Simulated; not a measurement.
Reactions of `BOC[SiH2]Cl`.

Gas-phase electronic energies from the program, PBE0-D4/def2-TZVP geometries. CBS: MP2 limit from def2 TZ/QZ plus the TZ coupled-cluster correction, frozen cores. This one scheme is used for every species. DFT in def2-TZVPP. For Br, Ge outer-core shells are correlated without core-valence functions, which leaves a few kJ/mol of doubt a bond. Scalar relativity is left out up to krypton. One conformer a species, not always the lowest. Close contacts that the SMILES don't draw, and that count in the energies: O···B 1.66 Å in `BC(O)O`; B···O 1.72 Å in `BOC(B)O`.

```
                                                                        reaction  PBE-D4 (kJ/mol)  PBE0-D4 (kJ/mol)  CCSD(T)/CBS(def2) (kJ/mol)
                               `BOC[SiH2]Cl` + `N=CO` → `O/C=N/[SiH2]Cl` + `BOC`              -74               -77                         -78
                                       `BOC[SiH2]Cl` + NH₃ → `BOCN` + `[SiH3]Cl`               27                27                          31
                             `BOC[SiH2]Cl` + `BC(O)O` → `BOC(B)O` + `OC[SiH2]Cl`               30                28                          27
           `BOC[SiH2]Cl` + `S[Si](Cl)(Cl)Cl` → `Cl[SiH2]S[Si](Cl)(Cl)Cl` + `BOC`              -81               -82                         -80
                                 `BOC[SiH2]Cl` + `O=CO` → `O=COC[SiH2]Cl` + `BO`               -4                -4                          -6
               `BOC[SiH2]Cl` + `N[SiH2][SiH3]` → `[SiH3][SiH2]N[SiH2]Cl` + `BOC`              -81               -85                         -89
                         `BOC[SiH2]Cl` + `CC(C)OBS` → `CC(C)O[SiH2]Cl` + `BOCBS`               11                 8                           4
                                      `BOC[SiH2]Cl` + HBr → `BBr` + `OC[SiH2]Cl`               58                57                          59
   `BOC[SiH2]Cl` + `F[SiH](F)[S][GeH3]` → `F[SiH](F)S[SiH2]Cl` + `BO[CH2][GeH3]`                1                 3                           1
`BOC[SiH2]Cl` + `[CH3][Al]([CH3])[NH2]` → `B[NH][Al]([CH3])[CH3]` + `OC[SiH2]Cl`               12                11                          16
```

Largest T1 diagnostic: 0.016, for `O=CO`.

Wall times of runs on species here (2 to 15 atoms): PBE-D4/def2-TZVPP single point (27 runs), 0.55 to 19 s each on 2 to 4 threads, plus one NVIDIA H100 GPU for 3 of the runs; PBE0-D4/def2-TZVPP single point (27 runs), 0.46 to 25 s each on 2 to 4 threads, plus one NVIDIA H100 GPU for 3 of the runs; CCSD(T)/def2-TZVPP single point (27 runs), 0.89 s to 8.8 min each on 2 to 4 threads, plus one NVIDIA H100 GPU for 4 of the runs; PBE0-D4/def2-TZVP vibrational analysis (17 runs), 3.5 s to 6.3 min each on 2 to 4 threads. They ran on various AMD EPYC, Arm Neoverse and Intel Xeon processors (where recorded). Some hosts and some GPUs were shared, so the times are rough. The program was a development build.
